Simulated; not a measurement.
PBE against PBE0 for Al(Me)2(OSiOH3), multiplicity 1. Each level is taken at its own relaxed geometries (where no basis is named, def2-SVP; DFT functionals carry a dispersion term only where D3 is named).

The structure compared is the lowest at PBE0 among those that both levels reach and that pass the checks made (modes over 15 cm⁻¹, clear bonding, no singlet with degenerate open orbitals and, where defined, T1 under 0.022 for singlets or 0.03 for open shells and <S²> within 0.1 of the pure value). Its geometry at PBE0:

```xyz
17

Al    -1.1244     0.2671     0.2796
C     -1.5195    -1.5598     0.8313
H     -0.6147    -2.0287     1.2513
H     -1.8191    -2.1708    -0.0383
H     -2.3306    -1.6288     1.5732
C     -2.3247     1.7952     0.4446
H     -3.3576     1.5384     0.1558
H     -1.9998     2.6524    -0.1653
H     -2.3728     2.1374     1.4935
O      0.4177     0.5785    -0.4309
Si     1.8827    -0.1039    -0.6433
O      2.1785    -0.9801     0.7279
O      3.0040     1.0769    -0.9401
O      1.9909    -1.1463    -1.9190
H      2.8963    -1.6161     0.6602
H      2.8079     1.9291    -0.5411
H      2.2850    -0.7402    -2.7394
```
Charge 0, spin multiplicity 1.

```
quantity                                                                                                                          PBE   PBE0  PBE − PBE0
------------------------------------------------------------------------------------------------------------------------------  -----  -----  ----------
[CH3][Al]([CH3])[O][Si](O)(O)O (C1) above [CH3][Al]([CH3])[O][Si](O)(O)O (C1) [another conformation or arrangement] (kcal/mol)    0.2    0.2         0.0
mean C–Al bond (Å)                                                                                                              1.960  1.950      +0.011
mean C–H bond (Å)                                                                                                               1.111  1.103      +0.008
mean O–Al bond (Å)                                                                                                              1.743  1.726      +0.017
mean O–H bond (Å)                                                                                                               0.973  0.961      +0.012
mean O–Si bond (Å)                                                                                                              1.665  1.648      +0.018
highest mode (cm⁻¹)                                                                                                              3771   3942        -172
harmonic zero-point energy (kcal/mol)                                                                                           72.82  75.27       -2.44
```

Energy differences are electronic, without zero-point terms. The ab initio and DFT runs are restricted. Only some starts were tried; other isomers or loose complexes may lie lower. Modes are matched by rank, not by symmetry. 

PBE0 is itself an approximate functional, so these are differences between two approximations. Differences are taken before rounding.
Bonds are judged by distance (1.2 times the sum of covalent radii, 1.32 for bridging hydrogen, 1.5 where pieces are held stiffly; atoms across a flat four-ring of two O, N, S or halogen bridges, and doubly bridged s-block atoms, are not joined).
